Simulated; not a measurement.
Rn3+, configuration [Xe] 4f14 5d8 6s2 6p5 (not the ground configuration). Calculated with a radial shooting solver on a logarithmic mesh with Libxc functionals: scalar-relativistic Kohn-Sham, PBE, spin-polarised, spherical densities, finite nucleus; open shells are filled with parallel spins first (spin-orbit coupling, left out, can overturn this in heavy ions); Fermi nuclear charge, rms radius 5.6915 fm.

Normalised radial functions P(r) = r R(r), r in bohr:

| r | 5p down | 6p up | 6p down |
|---|---|---|---|
| 0.001054 | 0.0042 | 0.0017 | 0.0017 |
| 0.001217 | 0.0052 | 0.0021 | 0.0021 |
| 0.001417 | 0.0067 | 0.0027 | 0.0027 |
| 0.001636 | 0.0085 | 0.0035 | 0.0034 |
| 0.001905 | 0.0108 | 0.0044 | 0.0044 |
| 0.0022 | 0.0137 | 0.0056 | 0.0055 |
| 0.002561 | 0.0174 | 0.0071 | 0.0071 |
| 0.002957 | 0.0219 | 0.0090 | 0.0089 |
| 0.003443 | 0.0279 | 0.0114 | 0.0113 |
| 0.003976 | 0.0350 | 0.0143 | 0.0141 |
| 0.004629 | 0.0443 | 0.0181 | 0.0179 |
| 0.005345 | 0.0552 | 0.0226 | 0.0223 |
| 0.006223 | 0.0693 | 0.0284 | 0.0280 |
| 0.007187 | 0.0856 | 0.0350 | 0.0346 |
| 0.008367 | 0.1063 | 0.0435 | 0.0430 |
| 0.009662 | 0.1294 | 0.0530 | 0.0523 |
| 0.01125 | 0.1579 | 0.0646 | 0.0638 |
| 0.01299 | 0.1884 | 0.0771 | 0.0762 |
| 0.01512 | 0.2239 | 0.0916 | 0.0905 |
| 0.01747 | 0.2594 | 0.1061 | 0.1049 |
| 0.02033 | 0.2964 | 0.1212 | 0.1198 |
| 0.02348 | 0.3279 | 0.1341 | 0.1325 |
| 0.02734 | 0.3525 | 0.1441 | 0.1424 |
| 0.03157 | 0.3619 | 0.1478 | 0.1461 |
| 0.03675 | 0.3498 | 0.1427 | 0.1411 |
| 0.04245 | 0.3108 | 0.1266 | 0.1251 |
| 0.04941 | 0.2344 | 0.0952 | 0.0940 |
| 0.05707 | 0.1268 | 0.0509 | 0.0503 |
| 0.06644 | -0.0197 | -0.0091 | -0.0090 |
| 0.07673 | -0.1770 | -0.0735 | -0.0727 |
| 0.08932 | -0.3386 | -0.1394 | -0.1377 |
| 0.1032 | -0.4561 | -0.1867 | -0.1845 |
| 0.1201 | -0.5047 | -0.2052 | -0.2029 |
| 0.1387 | -0.4496 | -0.1809 | -0.1787 |
| 0.1615 | -0.2721 | -0.1059 | -0.1047 |
| 0.1865 | -0.0086 | 0.0036 | 0.0036 |
| 0.2171 | 0.3136 | 0.1355 | 0.1339 |
| 0.2507 | 0.5802 | 0.2411 | 0.2383 |
| 0.2919 | 0.7265 | 0.2921 | 0.2887 |
| 0.3371 | 0.6721 | 0.2563 | 0.2533 |
| 0.3924 | 0.3960 | 0.1262 | 0.1246 |
| 0.4532 | -0.0248 | -0.0584 | -0.0579 |
| 0.5276 | -0.5311 | -0.2631 | -0.2602 |
| 0.6093 | -0.9521 | -0.4048 | -0.4000 |
| 0.7093 | -1.2306 | -0.4425 | -0.4369 |
| 0.8191 | -1.2915 | -0.3469 | -0.3424 |
| 0.9536 | -1.1600 | -0.1209 | -0.1196 |
| 1.101 | -0.9166 | 0.1638 | 0.1609 |
| 1.282 | -0.6244 | 0.4669 | 0.4602 |
| 1.481 | -0.3815 | 0.6931 | 0.6849 |
| 1.724 | -0.1966 | 0.8214 | 0.8145 |
| 1.991 | -0.0905 | 0.8244 | 0.8210 |
| 2.318 | -0.0336 | 0.7202 | 0.7218 |
| 2.676 | -0.0109 | 0.5595 | 0.5656 |
| 3.116 | -0.0027 | 0.3763 | 0.3852 |
| 3.598 | -0.0005 | 0.2276 | 0.2362 |
| 4.189 | -0.0001 | 0.1152 | 0.1215 |
| 4.838 | 0.0000 | 0.0513 | 0.0551 |
| 5.632 | 0.0000 | 0.0179 | 0.0197 |
| 6.505 | 0.0000 | 0.0054 | 0.0060 |

5p down: eigenvalue -170.52 eV, 3 radial nodes at r = 0.0652, 0.187, 0.450 bohr, <r> = 0.860 bohr, 90 % of the charge inside 1.23 bohr. 6p up: eigenvalue -38.536 eV, 4 radial nodes at r = 0.0650, 0.186, 0.434, 1.02 bohr, <r> = 2.05 bohr, 90 % of the charge inside 2.92 bohr. 6p down: eigenvalue -37.449 eV, 4 radial nodes at r = 0.0650, 0.186, 0.434, 1.02 bohr, <r> = 2.06 bohr, 90 % of the charge inside 2.95 bohr.

The calculation behind this took 0.29 s on one thread (processor not recorded).
